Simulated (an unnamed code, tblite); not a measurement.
Forces on SiMe2(NHMe)2 (C4H14N2Si) at its PBE-D4/def2-SVP geometry. Charge 0, multiplicity 1.

The xTB rows come from tblite.

GFN1-xTB (tblite), largest force 1.22 eV/Å:

```xyz
21
positions Å, forces eV/Å
C    -0.948    1.151    1.706   -0.296    0.157    0.368
C     1.823    1.302    0.336    0.437    0.236   -0.039
C    -1.719    0.028   -1.741   -0.969   -0.535   -0.518
C     0.921   -2.264   -0.120    0.455   -0.906   -0.683
N    -0.458    0.577   -1.282    0.566    0.546    0.564
N     0.202   -1.296    0.684   -0.089    0.793    0.550
Si    0.150    0.419    0.349   -0.239   -0.671   -0.560
H    -1.052    2.247    1.570   -0.096   -0.439    0.220
H    -0.526    0.980    2.719   -0.352    0.154   -0.385
H    -1.965    0.709    1.682    0.359    0.309    0.185
H     2.298    1.244    1.337   -0.016    0.122   -0.484
H     1.724    2.378    0.078    0.237   -0.476    0.117
H     2.516    0.840   -0.395   -0.127    0.339    0.356
H    -0.090    1.334   -1.861   -0.455   -0.409   -0.066
H    -1.657   -0.349   -2.787    0.125    0.267    0.470
H    -1.986   -0.841   -1.104    0.121    0.424   -0.259
H    -2.577    0.743   -1.699    0.631   -0.236    0.023
H    -0.006   -1.606    1.635    0.209   -0.278   -0.506
H     0.379   -3.234   -0.194    0.151    0.506    0.173
H     1.016   -1.872   -1.155   -0.022   -0.148    0.491
H     1.954   -2.491    0.243   -0.629    0.245   -0.016
```

GFN2-xTB (tblite), largest force 0.91 eV/Å:

```
C -0.513 0.324 0.636
C 0.776 0.412 -0.020
C -0.399 -0.332 -0.080
C 0.188 -0.262 -0.416
N 0.043 0.071 0.112
N 0.027 0.127 0.053
Si -0.241 -0.677 -0.565
H 0.016 -0.744 0.147
H -0.353 0.150 -0.681
H 0.674 0.345 0.071
H -0.256 0.070 -0.710
H 0.140 -0.747 0.183
H -0.422 0.361 0.519
H -0.373 -0.436 0.257
H 0.129 0.301 0.528
H 0.256 0.575 -0.304
H 0.588 -0.260 0.031
H 0.233 0.046 -0.581
H 0.180 0.565 0.191
H -0.094 -0.121 0.683
H -0.599 0.234 -0.054
```

PBE-D4/def2-TZVP (unnamed code), largest force 0.49 eV/Å:

```
C -0.106 0.039 0.097
C 0.139 0.050 -0.020
C -0.422 -0.208 -0.140
C 0.237 -0.314 -0.296
N 0.293 0.187 0.236
N -0.102 0.350 0.212
Si -0.065 -0.183 -0.156
H 0.028 -0.287 0.033
H -0.103 0.039 -0.265
H 0.260 0.122 0.008
H -0.124 0.014 -0.261
H 0.016 -0.279 0.065
H -0.174 0.120 0.195
H -0.111 -0.194 0.149
H 0.030 0.114 0.284
H 0.079 0.236 -0.166
H 0.276 -0.170 0.014
H 0.067 0.073 -0.248
H 0.112 0.284 0.046
H -0.030 -0.098 0.283
H -0.301 0.104 -0.069
```

Wall time with 21 atoms in the input: PBE-D4/def2-TZVP single point in the unnamed code, 5.5 s on 4 threads, on Arm Neoverse V1. The hosts were shared, so the times are rough. The unnamed code was a development build.
